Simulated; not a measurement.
The numbers below are computed, except where a source is named.
Species: Rg32+. Configuration: [Kr] 4d10 4f14 5s2 5p(1/2: 2, 3/2: 3) 5d10 5f(5/2: 2, 7/2: 0) (not the ground configuration).

Level of theory: Dirac Kohn-Sham, relativistic LDA (MacDonald-Vosko exchange, VWN5 correlation), spin-unpolarised, spherical densities, finite nucleus; Fermi nuclear charge, rms radius 6.05 fm (estimated from 0.836 A^(1/3) + 0.57 fm) (a radial shooting solver on a logarithmic mesh with Libxc functionals).

Energy parts (hartree):
total: -45583.5675
kinetic: 64119.1848
electron-nucleus: -122689.1824
Hartree: 13468.2559
exchange-correlation: -481.8258

Orbitals (lengths in bohr, moments of r in powers of bohr; r(max) is where P^2 peaks; r(90%) holds 90 % of the orbital's charge):
1s1/2: occ. 2; eigenvalue (hartree) -6834.549; <r^4> 6.776e-08; r(90%) 0.0192; <1/r> 180.2; r(max) 0.005459
2s1/2: occ. 2; eigenvalue (hartree) -1410.380; <r^4> 8.178e-06; r(90%) 0.0666; <1/r> 48.10; r(max) 0.03549
2p1/2: occ. 2; eigenvalue (hartree) -1374.711; <r^4> 4.287e-06; r(90%) 0.0562; <1/r> 48.62; r(max) 0.02333
2p3/2: occ. 4; eigenvalue (hartree) -1003.725; <r^4> 0.00001238; r(90%) 0.0738; <1/r> 28.33; r(max) 0.03509
3s1/2: occ. 2; eigenvalue (hartree) -402.4487; <r^4> 0.0002928; r(90%) 0.162; <1/r> 16.93; r(max) 0.1019
3p1/2: occ. 2; eigenvalue (hartree) -385.0758; <r^4> 0.0002362; r(90%) 0.154; <1/r> 16.96; r(max) 0.09275
3p3/2: occ. 4; eigenvalue (hartree) -295.3318; <r^4> 0.0005062; r(90%) 0.186; <1/r> 11.55; r(max) 0.1155
3d3/2: occ. 4; eigenvalue (hartree) -268.2051; <r^4> 0.0003040; r(90%) 0.165; <1/r> 11.45; r(max) 0.08729
3d5/2: occ. 6; eigenvalue (hartree) -252.5438; <r^4> 0.0003693; r(90%) 0.173; <1/r> 10.63; r(max) 0.09290
4s1/2: occ. 2; eigenvalue (hartree) -138.1412; <r^4> 0.005427; r(90%) 0.334; <1/r> 7.247; r(max) 0.2251
4p1/2: occ. 2; eigenvalue (hartree) -129.6685; <r^4> 0.005215; r(90%) 0.332; <1/r> 7.174; r(max) 0.2192
4p3/2: occ. 4; eigenvalue (hartree) -103.9019; <r^4> 0.009985; r(90%) 0.390; <1/r> 5.323; r(max) 0.2607
4d3/2: occ. 4; eigenvalue (hartree) -90.71902; <r^4> 0.009365; r(90%) 0.386; <1/r> 5.166; r(max) 0.2462
4d5/2: occ. 6; eigenvalue (hartree) -86.45164; <r^4> 0.01094; r(90%) 0.401; <1/r> 4.870; r(max) 0.2570
4f5/2: occ. 6; eigenvalue (hartree) -69.14603; <r^4> 0.008727; r(90%) 0.381; <1/r> 4.669; r(max) 0.2092
4f7/2: occ. 8; eigenvalue (hartree) -67.87408; <r^4> 0.009373; r(90%) 0.388; <1/r> 4.559; r(max) 0.2137
5s1/2: occ. 2; eigenvalue (hartree) -58.79184; <r^4> 0.07057; r(90%) 0.632; <1/r> 3.454; r(max) 0.4434
5p1/2: occ. 2; eigenvalue (hartree) -54.93410; <r^4> 0.07519; r(90%) 0.643; <1/r> 3.368; r(max) 0.4464
5p3/2: occ. 3; eigenvalue (hartree) -46.85755; <r^4> 0.1307; r(90%) 0.737; <1/r> 2.682; r(max) 0.5180
5d3/2: occ. 4; eigenvalue (hartree) -41.05378; <r^4> 0.1521; r(90%) 0.768; <1/r> 2.532; r(max) 0.5285
5d5/2: occ. 6; eigenvalue (hartree) -39.76094; <r^4> 0.1722; r(90%) 0.792; <1/r> 2.423; r(max) 0.5470
5f5/2: occ. 2; eigenvalue (hartree) -32.60367; <r^4> 0.2176; r(90%) 0.845; <1/r> 2.207; r(max) 0.5602
5f7/2: occ. 0; eigenvalue (hartree) -32.25646; <r^4> 0.2284; r(90%) 0.856; <1/r> 2.171; r(max) 0.5683

The highest occupied level is 5f5/2 at -887.19 eV. The electron density at the nucleus is 3.124e+07 e/bohr^3. Summed over all electrons, <r^2> = 8.773 bohr^2, which gives a Langevin (diamagnetic) susceptibility term of -6.95 x 10^-6 cm^3/mol. The density falls to 0.001 e/bohr^3 at r = 1.40 bohr.

Time and hardware: the calculation behind this took 0.15 s (wall time) on one thread (processor not recorded).
